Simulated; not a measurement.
Bk2+, configuration [Rn] 5f8 7p1 (not the ground configuration). All-electron calculation, scalar-relativistic Kohn-Sham, r2SCAN, spin-polarised, spherical densities, finite nucleus; open shells are filled with parallel spins first (spin-orbit coupling, left out, can overturn this in heavy ions); meta-GGA in the generalised Kohn-Sham scheme; Fermi nuclear charge, rms radius 5.82 fm (estimated from 0.836 A^(1/3) + 0.57 fm). Program: a radial shooting solver on a logarithmic mesh with Libxc functionals.

Local quantities along the radius. ELF = 1/(1 + alpha^2) is the electron localisation function; alpha = (tau - tau_W)/tau_unif compares the Pauli kinetic energy density with that of the uniform gas (summed over spins). tau is taken from the large components.

```
   r/bohr * ELF (the largest magnitude, 1, reaches the edge; | marks zero)
0.0008369 |                                                      *
 0.001153 |                                                      *
   0.0016 |                                                      *
 0.002203 |                                                      *
 0.003034 |                                                      *
 0.004179 |                                                      *
 0.005754 |                                                     *
 0.007925 |                                                  *
    0.011 |                                     *
  0.01515 |                    *
  0.02086 |                    *
  0.02873 |                                  *
  0.03957 |                                        *
  0.05449 |                           *
  0.07504 |                   *
   0.1042 |                                    *
   0.1434 |                               *
   0.1975 |                 *
    0.272 |                                     *
   0.3746 |                             *
   0.5159 |                  *
   0.7162 |                                  *
   0.9863 |                        *
    1.358 |                            *
    1.871 |                            *
    2.576 |     *
    3.547 |     *
    4.924 |                     *
    6.782 |     *
    9.339 *
```

On this mesh the ELF has minima near r = 0.018, 0.075, 0.20, 0.44, 1.2, 3.0 bohr, which separate the shells, and maxima near 0.040 (0.74), 0.12 (0.70), 0.32 (0.70), 0.72 (0.64), 1.6 (0.58), 4.9 (0.40).

Self-consistent cycle (total energy in hartree, residual of the potential): 1: -32030.69747, 2e+01; 2: -32047.36230, 9e+00; 3: -32050.87687, 1e+00; 4: -32051.00796, 5e-01; 5: -32051.06594, 2e-01; 6: -32051.12134, 5e-02; 7: -32051.12364, 2e-03; 8: -32051.12366, 1e-03; 9: -32051.12368, 4e-04; 10: -32051.12368, 1e-05; 11: -32051.12368, 3e-06.

Time and hardware: the run behind this took 0.3 s of wall time on one thread (processor not recorded).
